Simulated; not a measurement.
## What each rung costs, and what it gives

Saddle point of CH4O2Zn, closed shell (CH₄O₂Zn ([CH3][O][Zn][OH]) → ZnH₂O ([OH][ZnH]) + CH₂O ([CH2][O]); bonds formed: Zn1–H4; bonds broken: Zn1–O2, C3–H4), PBE0-D4/def2-TZVP structure:

Zn1  (0.080, -0.117, 0.874)
O2  (0.531, -0.432, -1.119)
C3  (-0.392, 0.431, -1.250)
H4  (-1.000, 0.928, 0.218)
O5  (0.824, -0.891, 2.297)
H6  (-1.401, 0.125, -1.564)
H7  (-0.147, 1.475, -1.500)
H8  (1.505, -1.519, 2.043)
(Å)

Barriers are electronic and count from the start structure reached by relaxing down the imaginary mode.

Computed with an electronic-structure code (basis: as named in each row); correlated methods freeze the cores. The 3s and 3p shells of Cu and Zn are frozen; filled d shells are correlated. B3LYP uses VWN-RPA correlation. Extrapolation: Hartree–Fock as exp(−7.88 √X), correlation as X^−2.97.

Times are rough, for one single point on 4 threads of a shared host (Oxide Virtual Turin-like).

The estimate by CCSD(T) at an estimated basis limit (MP2 extrapolated from triple and quadruple zeta, plus CCSD(T) − MP2 in triple zeta) is 41.25 kcal/mol.

```
      method       basis  time (s)  barrier (kcal/mol)  method less estimate
       SPW92    def2-SVP   under 1               35.25                 -6.00
      PBE-D4    def2-SVP   under 1               35.10                 -6.14
    B3LYP-D4       6-31G         1               49.12                  7.88
          HF      STO-3G         1               92.63                 51.38
       SPW92  def2-TZVPP         1               36.93                 -4.32
     PBE0-D4    def2-SVP         1               38.48                 -2.76
     BLYP-D4  def2-TZVPP         2               38.70                 -2.54
      PBE-D4  def2-TZVPP         2               37.09                 -4.16
    B3LYP-D4  def2-TZVPP         2               40.40                 -0.84
    BHLYP-D4  def2-TZVPP         2               42.47                  1.22
      PBE-D4      STO-3G         2               52.52                 11.28
     PBE0-D4  def2-TZVPP         2               39.30                 -1.95
CAM-B3LYP-D4  def2-TZVPP         3               42.38                  1.13
   r2SCAN-D4  def2-TZVPP         3               37.27                 -3.97
  r2SCAN0-D4  def2-TZVPP         3               39.13                 -2.12
      B2PLYP  def2-TZVPP         4               41.59                  0.34
  RPA on PBE  def2-TZVPP         4               39.34                 -1.91
    PBE-QIDH  def2-TZVPP         4               41.58                  0.33
     wB97M-V    def2-SVP         4               39.19                 -2.05
     CCSD(T)    def2-SVP         4               39.78                 -1.46
     wB97X-V  def2-TZVPP         5               41.46                  0.21
      B97M-V  def2-TZVPP         6               38.03                 -3.22
     wB97M-V  def2-TZVPP         8               40.19                 -1.06
         MP2  def2-QZVPP        13               43.86                  2.61
     CCSD(T)  def2-TZVPP        68               40.76                 -0.49
```

All methods are single points on the PBE0-D4 structures.

The T1 diagnostic stays at or below 0.019.

Such eliminations are a main way in which metal alkyl precursors decompose in metal-organic vapour deposition.

Labels in which every atom is bracketed show which atoms are joined, not bond orders.
